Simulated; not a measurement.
Harmonic frequencies (cm⁻¹) at PBE0-D4/def2-TZVP from the program: 30, 98, 120, 174, 284, 315, 425, 528, 619, 845, 867, 914, 930, 1076, 1282, 1310, 1353, 1447, 1452, 1470, 1470, 3043, 3084, 3105, 3160, 3183, 3189.

Each molecule was computed in one conformer, which needn't be the lowest.

Task: Which molecule is it?
A. `C[Se]B(C)F`
B. `CB(C)S`
C. `OB(O)O[SiH3]`
D. `C=CCB(Cl)Cl`

Result: A.

Wall-clock times of runs on species here: PBE0-D4/def2-TZVP vibrational analysis (4 runs), 1.9 to 5.4 min each. They ran on 2 to 4 threads of Arm Neoverse V1 or Arm Neoverse V2 (where recorded). Some shared hosts; development build.
